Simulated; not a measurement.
Reactions of `C[SiH2][AlH][OH]`.

Calculated with an electronic-structure code (gas phase, PBE0-D4/def2-TZVP geometries, no zero-point term in ΔE). CBS: MP2 limit from def2 TZ/QZ plus the TZ coupled-cluster correction, frozen cores. This one scheme is used for every species. Elements past krypton have def2 core potentials. For Ga, Hf outer-core shells are correlated without core-valence functions, which leaves a few kJ/mol of doubt a bond. Scalar relativity is left out up to krypton. One conformer a species, not always the lowest.

Order these by ΔE at CCSD(T)/CBS, lowest first. (Estimate.)
A. `C[SiH2][AlH][OH]` + `OB(O)O` → `C[SiH2]OB(O)O` + `[OH][AlH2]`
B. `C[SiH2][AlH][OH]` + `O[SiH2]F` → `C[SiH2]O[SiH2]F` + `[OH][AlH2]`
C. `C[SiH2][AlH][OH]` + `[OH][Hf]([F])([SH])[Cl]` → `C[S][Hf]([OH])([F])[Cl]` + `[OH][AlH][SiH3]`
D. `C[SiH2][AlH][OH]` + HCl → `[OH][AlH][Cl]` + `C[SiH3]`
E. `C[SiH2][AlH][OH]` + `[F][GaH][Cl]` → `C[SiH2][Ga]([F])[Cl]` + `[OH][AlH2]`
F. `C[SiH2][AlH][OH]` + `C[Si](N)(O)Cl` → `CC[Si](N)(O)Cl` + `[OH][AlH][SiH3]`
G. `C[SiH2][AlH][OH]` + `C1=NCO1` → `C[SiH2]C1N=CO1` + `[OH][AlH2]`
H. `C[SiH2][AlH][OH]` + H₂ → `[OH][AlH2]` + `C[SiH3]`

D (-41.0 kcal/mol), B (-26.8 kcal/mol), A (-23.3 kcal/mol), E (-7.6 kcal/mol), H (-4.4 kcal/mol), G (+1.1 kcal/mol), F (+10.9 kcal/mol), C (+13.8 kcal/mol).

Largest T1 diagnostic: 0.015, for `[OH][Hf]([F])([SH])[Cl]`.

Wall-clock times of runs on species here: PBE0-D4/def2-TZVP vibrational analysis (16 runs), 0.15 s to 9.8 min each. They ran on 2 to 4 threads of various AMD EPYC, Arm Neoverse and Intel Xeon processors (where recorded), plus one NVIDIA H100 GPU for 2 of the runs. Some shared hosts and GPUs; development build.
